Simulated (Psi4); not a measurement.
Here is a job for Psi4.
```
memory 2 GB

molecule mol {
-1 1
C     1.161482    1.074409   -0.013542
C     0.580902   -0.378986    0.119928
O     0.952450   -1.036895    1.184361
C    -0.990238   -0.236304    0.049198
O    -1.467246    0.336971   -1.172644
H     0.900451    1.650040    0.874144
H     2.247062    1.024744   -0.084834
H     0.761019    1.566734   -0.899474
H     0.855507   -0.890544   -0.871394
H    -1.315489    0.378829    0.901202
H    -1.413624   -1.242238    0.177075
H    -2.429437    0.357119   -1.123969
}

set {
  basis 6-31g
  reference rhf
  cc_type df
  mp2_type df
  scf_type df
}

energy('ccsd(t)')
print_variables()
```

Problem. What is the computed nuclear repulsion energy (Psi4 1.11 with CCSD(T)/6-31G)?

Solution. 182.8830 Eh

Problem. What number of basis functions does CCSD(T)/6-31G give?

Solution. 59

Problem. Predict the coupled-cluster correlation energy (without the perturbative part) from CCSD(T)/6-31G.

Solution. -0.5654 Eh

A gas-phase anion may not be bound at this level; its values then depend on the basis.
